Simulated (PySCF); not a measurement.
## Calculated NMR parameters of CC#C/C([SiH3])=C(\C)C(Cl)Cl

* Formula: C7H10Cl2Si
* SMILES: CC#C/C([SiH3])=C(\C)C(Cl)Cl
* Point group of the computed structure: C1
* Degrees of unsaturation: 3
* Carbon signals: 7
* Proton signals: 4

Atom-mapped SMILES (the numbers label the heavy atoms): `[CH3:1][C:2]#[C:3]/[C:4]([SiH3:5])=[C:6](\[CH3:7])[CH:8]([Cl:9])[Cl:10]`; H(Xn) means a hydrogen on atom n.

Isolated molecule, single conformer, non-relativistic, averaged over atoms made equivalent by symmetry, fast rotation or ring inversion. NMR shieldings at PBE0/pcSseg-1/GIAO; geometry from GFN2-xTB; PySCF 2.14.

References, each an isolated molecule treated in the same way: TMS for ¹H (σref 31.72), ¹³C (σref 186.93), ²⁹Si (σref 349.16).

| carbon | δC, type | δH (multiplicity) | HMBC from (2–3 bonds) | span of the C tensor (ppm) |
| --- | --- | --- | --- | --- |
| C1 | 6.4, CH3 | 2.33 (s) | – | 21 |
| C2 | 110.7, C | – | H(C1) | 166 |
| C3 | 87.6, C | – | H(Si5), H(C1) | 272 |
| C4 | 118.9, C | – | H(C8), H(Si5), H(C7) | 177 |
| C6 | 166.2, C | – | H(C8), H(Si5), H(C7) | 253 |
| C7 | 18.8, CH3 | 2.52 (s) | H(C8) | 28 |
| C8 | 89.5, CH | 6.29 (s) | H(C7) | 45 |

Other nuclei:
```csv
atoms,nucleus,environment,δ (ppm),σ (ppm)
H(Si5),¹H,hydrogen on a silicon bonded to C,4.38,27.34
Si5,²⁹Si,"silicon bonded to C, 3 H",-76.2,425.4
```

Carbon types of the structure: 4 × C, 1 × CH, 2 × CH3, leaving 3 H on heteroatoms. δC 166.2, 118.9: fully substituted alkene carbon. δC 110.7, 87.6: alkyne carbon. δC 89.5: allylic sp3 CH bonded to 2 Cl; 2 electronegative neighbours deshield it. δC 18.8: allylic methyl carbon; a saturated carbon with 1 carbon neighbour and no heteroatom attached. δH 6.29: hydrogen on an allylic sp3 CH bonded to 2 Cl; its carbon carries Cl, an electronegative neighbour.

Carbons that carry Cl, above all several Cl atoms, come out too deshielded, partly because spin–orbit coupling is missing. Shifts are as computed. Against solution values, carbons near 30 ppm lie about +3 ppm off and those near 130 ppm about +5 ppm; carbons on Cl a further +6 ppm. Of 1309 compounds with measured shifts, 239 miss one by over three times the rms of a fit or turn the order of signals round; such compounds aren't used in these exercises. No couplings were computed; multiplicities are counted from neighbouring protons, with m where these are inequivalent, close in shift, in a saturated or five-membered ring or joined by F or P, and br s for small geminal =CH2 splittings.

The PBE0/pcSseg-1 NMR shielding run behind this (20 atoms in its input) took 2.2 min on one thread of Arm Neoverse N1, with a peak memory of 1.1 GiB. The host was shared with other jobs.
